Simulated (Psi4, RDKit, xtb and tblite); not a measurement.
Relaxed torsion scan: CH2Cl3F3Si2, SMILES F[Si](F)(F)C[Si](Cl)(Cl)Cl. Scanned: dihedral F1–Si2–C5–Si6; all other coordinates were relaxed at B3LYP-D3(BJ)/def2-SVP. Heavy atoms are numbered in the order of the SMILES F[Si](F)(F)C[Si](Cl)(Cl)Cl, hydrogens after them in the order of the atoms that carry them; the mirror image has the same energies with the sign of each dihedral reversed.

Levels of theory: MMFF94 // B3LYP-D3(BJ)/def2-SVP (RDKit); GFN2-xTB, on its own relaxed geometries (the stored frames are those of B3LYP-D3(BJ)/def2-SVP) (xtb and tblite); PBE-D3(BJ)/def2-SVP // B3LYP-D3(BJ)/def2-SVP (Psi4).

Energies relative to the lowest point of each profile, in kJ/mol; the last columns give the difference from PBE-D3(BJ):

```tsv
φ / °	MMFF94	GFN2-xTB	PBE-D3(BJ)/def2-SVP	MMFF94 − PBE-D3(BJ)/def2-SVP	GFN2-xTB − PBE-D3(BJ)/def2-SVP
0	4.70	1.33	0.00	4.70	1.33
10	3.53	1.22	0.43	3.10	0.80
20	3.13	0.93	0.27	2.86	0.66
30	1.85	0.56	0.08	1.77	0.48
40	0.07	0.24	0.54	-0.47	-0.30
50	1.35	0.05	1.57	-0.22	-1.51
60	0.00	0.00	2.83	-2.83	-2.83
70	0.56	0.05	1.95	-1.39	-1.90
80	0.50	0.24	0.51	-0.01	-0.27
90	1.25	0.57	0.14	1.11	0.43
100	2.51	0.94	0.25	2.26	0.68
110	4.01	1.22	0.26	3.76	0.97
```

MMFF94 is furthest from PBE-D3(BJ)/def2-SVP at 0 (4.70 kJ/mol, above); its mean absolute difference over the points is 2.04 kJ/mol.

GFN2-xTB is furthest from PBE-D3(BJ)/def2-SVP at 60 (-2.83 kJ/mol, below); its mean absolute difference over the points is 1.01 kJ/mol.

MMFF94 has few fitted parameters for silicon.
